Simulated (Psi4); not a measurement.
CH$_{9}$AlO$_{2}$Si$_{2}$, singlet, geometry from GFN2-xTB (such geometries of metal compounds can be far from the true shape); SVWN/6-31G (Psi4 1.11).

This input is right and runs as meant.

Input for Psi4:
```
memory 2 GB

molecule mol {
0 1
  Al    0.328227    0.517411    0.468922
  C     1.168480    1.860372    1.665972
  H     1.792393    1.382469    2.420049
  H     0.413247    2.460184    2.173924
  H     1.792076    2.553553    1.101008
  O    -0.785728    0.988621   -0.698016
  Si   -1.870818    1.391488   -1.842135
  H    -3.197806    1.074849   -1.309426
  H    -1.564414    0.618294   -3.046731
  H    -1.713334    2.830477   -2.071669
  O     0.708594   -1.115714    0.587127
  Si    1.042573   -2.706457    0.660993
  H    -0.195330   -3.400072    1.022183
  H     2.068555   -2.865527    1.695794
  H     1.539281   -3.116498   -0.653854
}

set basis 6-31g
set reference rks

energy('svwn')
print_variables()
```

It converges to -1011.89386 Eh.

Edit:
```diff
 set reference rks
+set maxiter 2
```

Task: What happens when this is run?

Result: maxiter is too small. The run doesn't converge: `Could not converge SCF iterations in 2 iterations.`.

Edit:
```diff
+units bohr
 }
```

Task: Predict the outcome of the edited job.

Result: Units bohr was typed over coordinates in ångström. The run doesn't converge: `Could not converge SCF iterations in 100 iterations.`.

Edit:
```diff
 molecule mol {
-0 1
+0 3
 set basis 6-31g
-set reference rks
+set reference uks
```

Task: What does the program do after this edit?

Result: The multiplicity was typed as 3. The run doesn't converge: `Could not converge SCF iterations in 100 iterations.`.

Edit:
```diff
 set reference rks
+set scf_type ri
```

Task: What happens when this is run?

Result: scf_type has a value that isn't offered. The program stops before any SCF cycle: `Fatal Error: RI is not a valid choice`.
